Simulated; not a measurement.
Species: the helium ion He+. Configuration: 1s0.75 2p0.25 (fractional occupations, a model configuration). Calculated with a radial shooting solver on a logarithmic mesh with Libxc functionals: Dirac Kohn-Sham, BLYP, spin-unpolarised, spherical densities, finite nucleus; open shells are shared between the two j in proportion to 2j + 1; Gaussian nuclear charge, rms radius 1.6755 fm.

X-ray form factor f0, the Fourier transform of the density (f0(0) = 1):

| sin(theta)/lambda (1/angstrom) | f0 (electrons) |
|---|---|
| 0.05 | 0.940 |
| 0.1 | 0.817 |
| 0.15 | 0.704 |
| 0.2 | 0.615 |
| 0.25 | 0.541 |
| 0.3 | 0.474 |
| 0.4 | 0.355 |
| 0.5 | 0.259 |
| 0.6 | 0.187 |
| 0.8 | 0.099 |
| 1 | 0.054 |
| 1.25 | 0.027 |
| 1.5 | 0.015 |
| 2 | 0.005 |

Time and hardware: the run behind this needed 0.06 s of wall time on one thread (processor not recorded).
